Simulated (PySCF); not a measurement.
C₃H₈Si₂, SMILES C1[SiH2][SiH2]C1=C. Heavy atoms are numbered as in [CH2:1]=[C:2]1[CH2:3][SiH2:4][SiH2:5]1. Hydrogens are named by the atom that carries them.

The structure is a stationary point at TPSSh-D3(BJ)/def2-SVP. This is a generated structure with no PubChem entry under its InChIKey; it may be hypothetical.

Calculation: B3LYP/def2-TZVP (PySCF).

ESP charges are fitted to the potential on shells at 1.4 to 2.0 van der Waals radii. Atomic charges (e), one atom of each kind:

```tsv
atom	IAO	ESP fit	Löwdin	Mulliken	meta-Löwdin
C1 (CH2)	-0.31	-0.59	-0.20	-0.29	-0.25
C2	-0.24	0.19	-0.31	-0.03	-0.19
C3 (CH2)	-0.52	-0.35	-0.34	-0.30	-0.42
Si4 (SiH2)	0.49	0.22	0.23	0.18	0.38
Si5 (SiH2)	0.47	0.05	0.25	0.16	0.36
H on C1	0.14	0.21	0.12	0.12	0.11
H on C3	0.14	0.13	0.13	0.11	0.12
H on Si4	-0.11	-0.06	-0.03	-0.04	-0.09
H on Si5	-0.11	-0.02	-0.04	-0.04	-0.08
```

Task: Give the Mayer and Wiberg (Löwdin basis) orders of the bonds. (Estimate from the structure and the level; the computed values follow.)

Result: 
| bond | Mayer | Wiberg |
|---|---|---|
| C1–C2 | 1.82 | 2.09 |
| C2–C3 | 0.93 | 1.20 |
| C3–Si4 | 0.94 | 1.08 |
| C2–Si5 | 0.95 | 1.03 |
| Si4–Si5 | 0.96 | 1.05 |
